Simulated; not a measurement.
Exchange energies: the exact (Fock) value of the Kohn-Sham orbitals and density-functional approximations, as 100 (|E| - |E exact|)/|E exact|, negative where the magnitude is too small. Species: N [He] 2s2 2p3; Cl14+ [He] 2s1; Rn [Rn]. All-electron calculation, non-relativistic Kohn-Sham, PBE, spin-polarised, spherical densities, point nucleus. Program: a radial shooting solver on a logarithmic mesh with Libxc functionals. Every spin shell is full or empty, so the densities are truly spherical. Functionals are evaluated on that one density, not self-consistently.

functional,N,Cl14+,Rn
exact (hartree),-6.57138,-11.8872,-387.363
LDA,-10.54,-13.20,-3.72
B88,+0.03,-0.38,+0.02
PW86,+0.81,+0.33,-0.45
OPTX,+0.07,-0.23,+1.93
AM05,-8.62,-10.33,-3.54
SOGGA,-4.45,-5.78,-1.79
B86b,+0.13,-0.47,-0.05
G96,+0.04,-0.16,+0.43
EV93,+3.22,+4.15,-0.58
TPSS,+0.51,+0.34,-0.48
MVS,-0.12,-0.40,+0.04

Time and hardware: 3 timed runs behind this needed 0.06 to 0.28 s of wall time each, on one thread (processor not recorded).
